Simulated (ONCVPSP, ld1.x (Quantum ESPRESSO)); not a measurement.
**Pseudopotentials across the periodic table**

Generated with ld1.x 7.5 (TM, RRKJ, ultrasoft, PAW), atompaw 4.2 or ONCVPSP 4.0.1. The cutoff is in Ry: for ld1.x and atompaw files where the sum of valence levels is converged to 10 mRy in a Bessel basis, for ONCV files where the hardest occupied wave has 1 mHa per electron of residual kinetic energy. The error is the largest all-electron minus pseudo excitation energy over each file’s own test configurations (ionisations up to +4, promotions, holes and added fractions of an electron), all of which were solved. The labels leave out finer settings (local radius, basis sizes, second energies), which also bear on the numbers. Spin-polarised tests are not counted. The rows are a selection from randomly drawn settings: files with unsolved tests, undetermined cutoffs or missed reference levels are left out.

A true bound ghost makes a file unfit for plane-wave use even where its test errors are small: the radial tests pick states by their node count and pass the ghost by.

| element | potential | cutoff (Ry) | largest error (meV) | bound ghosts |
| --- | --- | --- | --- | --- |
| N | ONCV, PBE, scalar-relativistic, rc 0.75/1.85/1.90 (spd), local s, core correction no, reference 2s2 2p3, qcut 9.2/7.1/6, projectors 0/1/2 | 59 | +1336 | none |
| Mo | ONCV, LDA (Perdew-Zunger), scalar-relativistic, rc 3.00/2.30/2.30 (spd), local p, core correction yes, reference 4d5 5s1, qcut 1.8/3.8/5.7, projectors 2/0/2 | 26 | -852 | none |
| Pr | ONCV, PBE, scalar-relativistic, rc 2.05/2.65/4.00 (spd), local smoothed, core correction no, reference 5s2 5p6 5d2 6s1, qcut 5.9/5.8/4, projectors 2/2/2 | 24 | +7.7 | none |
| Bk | ONCV, Wu-Cohen, scalar-relativistic, rc 1.40/2.10/1.75/1.15 (spdf), local smoothed, core correction yes, reference 5f9 6s2 6p6, qcut 3.8/6.5/4.9/9.8, projectors 3/3/2/2 | 273 | +21 | s |

(1) Fill in the row for P: TM, Wu–Cohen, scalar-relativistic, rc 1.10/1.70 (sp), local smoothed, core correction yes, reference 3s2 3p3.

(2) Fill in the row for U: ONCV, PBE, scalar-relativistic, rc 2.80/2.75/4.00/2.00 (spdf), local smoothed, core correction no, reference 5f3 6s2 6p6 6d1 7s1, qcut 3.3/4.3/3.5/9.2, projectors 2/1/1/1.

(3) Fill in the row for Th: ONCV, PBE, fully relativistic, rc 2.95/1.90/3.40/3.50 (spdf), local smoothed, core correction yes, reference 6s2 6p6 6d2 7s2, qcut 4.6/4.3/4.1/2.8, projectors 3/1/3/2.

Answers

(1) cutoff 70 Ry, largest error +231 meV, bound ghosts: none.

(2) cutoff 63 Ry, largest error +166 meV, bound ghosts: none.

(3) cutoff 64 Ry, largest error -25 meV, bound ghosts: none.

Timing: 7 timed runs behind this needed 1.6 to 15 s of wall time each (median 3.9 s), on one thread (processor not recorded).
